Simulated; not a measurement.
Relaxation of CH$_{6}$AlBGaN (11 atoms, charge 0, multiplicity 1), to a largest force component of 0.015 eV/Å in at most 40 steps.

All numbers below come from an electronic-structure code, RKS PBE-D4/def2-SVP.

```xyz
11
Properties=species:S:1:pos:R:3
B -0.522 1.794 -0.340
Al 1.065 0.916 -1.213
C 1.070 -0.987 -0.378
N 0.890 -2.019 0.185
Ga -0.870 -0.176 0.736
H -0.361 2.478 0.619
H -1.562 1.833 -0.915
H 2.321 0.695 -2.124
H 0.170 -2.323 0.865
H -1.803 -1.484 0.338
H -0.397 -0.728 2.226
```

Question: Where does it end, and by what steps?

Answer: The run ended unconverged. After 39 steps the energy has fallen by 1.576 eV; H9 moved furthest, 1.32 Å. Parted: C3–Ga5, N4–H9, Ga5–H11. Joined: H9–H11.

```csv
step,energy less start (eV),largest force component (eV/Å),accepted
0,0.0000,1.087,yes
2,-0.5013,0.354,yes
4,-0.5811,0.930,yes
6,-0.6632,0.325,yes
8,-0.7439,0.592,yes
10,-0.8321,0.651,yes
12,-0.9930,0.834,yes
14,-1.1465,0.723,yes
16,-1.2949,1.588,yes
18,-1.4730,0.918,yes
20,-1.5379,0.934,yes
22,-1.5590,0.357,yes
24,-1.5683,0.045,yes
26,-1.5697,0.045,yes
28,-1.5707,0.032,yes
30,-1.5722,0.055,yes
32,-1.5731,0.118,yes
34,-1.5734,0.055,no
36,-1.5747,0.041,yes
38,-1.5755,0.080,yes
39,-1.5763,0.130,yes
```

```xyz
11
Properties=species:S:1:pos:R:3
B -0.574 1.462 -0.270
Al 1.055 0.639 -1.274
C 1.670 -1.064 -0.460
N 1.829 -2.072 0.132
Ga -1.646 -0.147 0.145
H 0.064 1.733 0.755
H -1.226 2.337 -0.817
H 2.001 1.157 -2.454
H -0.018 -1.397 1.790
H -2.531 -1.461 0.222
H -0.624 -1.187 2.231
```

Time of the run: 120 s on 2 threads of Arm Neoverse V1, on a shared host, peak memory 0.18 GiB.
